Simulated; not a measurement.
Values are calculated unless marked as measured or tabulated.
All-electron atom: No5+ in [Rn] 5f11.

Level of theory: scalar-relativistic Kohn-Sham, BLYP, spin-polarised, spherical densities, finite nucleus; open shells are filled with parallel spins first (spin-orbit coupling, left out, can overturn this in heavy ions); Fermi nuclear charge, rms radius 5.9 fm (estimated from 0.836 A^(1/3) + 0.57 fm) (a radial shooting solver on a logarithmic mesh with Libxc functionals).

Energy parts (eV):
part                       energy
total                  -994232.53
kinetic                1228721.26
electron-nucleus      -2565379.37
Hartree                 357944.23
exchange-correlation    -15518.65

Orbitals (lengths in bohr, moments of r in powers of bohr; r(max) is where P^2 peaks):
orbital  occ.  eigenvalue (eV)      <r^2>    r(max)
1s up       1        -150019.6  0.0001927  0.006633
1s down     1        -150019.6  0.0001927  0.006633
2s up       1        -29286.12   0.002838   0.04084
2s down     1        -29286.10   0.002838   0.04084
2p up       3        -23329.77   0.002706   0.03612
2p down     3        -23329.74   0.002706   0.03612
3s up       1        -7679.673    0.01824    0.1166
3s down     1        -7679.147    0.01824    0.1166
3p up       3        -6063.869    0.02051    0.1221
3p down     3        -6063.303    0.02051    0.1221
3d up       5        -4880.101    0.01727    0.1004
3d down     5        -4879.650    0.01727    0.1004
4s up       1        -2117.715    0.08241    0.2584
4s down     1        -2117.380    0.08242    0.2584
4p up       3        -1592.231    0.09939    0.2815
4p down     3        -1591.955    0.09938    0.2815
4d up       5        -1141.152     0.1073    0.2839
4d down     5        -1140.841     0.1073    0.2839
4f up       7        -691.0160     0.1005    0.2420
4f down     7        -690.5165     0.1005    0.2420
5s up       1        -543.8446     0.3321    0.5235
5s down     1        -542.3212     0.3315    0.5231
5p up       3        -373.9509     0.4309    0.5881
5p down     3        -372.0464     0.4302    0.5876
5d up       5        -217.3463     0.5726    0.6531
5d down     5        -215.2277     0.5723    0.6524
5f up       7         -73.2164      1.052    0.7696
5f down     4         -71.2119      1.068    0.7695
6s up       1        -128.4118      1.501     1.077
6s down     1        -126.7952      1.513     1.080
6p up       3         -85.7392      2.258     1.292
6p down     3         -84.6290      2.286     1.298

The highest occupied level is 5f down at -71.212 eV. The density falls to 0.001 e/bohr^3 at r = 2.99 bohr. The electron density at the nucleus is 1.637e+07 e/bohr^3 (large components only). Summed over all electrons, <r^2> = 40.85 bohr^2, which gives a Langevin (diamagnetic) susceptibility term of -32.4 x 10^-6 cm^3/mol. Spin moment in Bohr magnetons: 3. For comparison, the ionisation energy in NIST's Atomic Spectra Database is 74 eV (theoretical). In exact Kohn-Sham theory the highest level is minus the ionisation energy, but local and semilocal functionals leave it too shallow, through self-interaction and a potential that decays too fast; potentials with the right tail come closer.

The run behind this took 0.43 s (wall time) on one thread (processor not recorded).
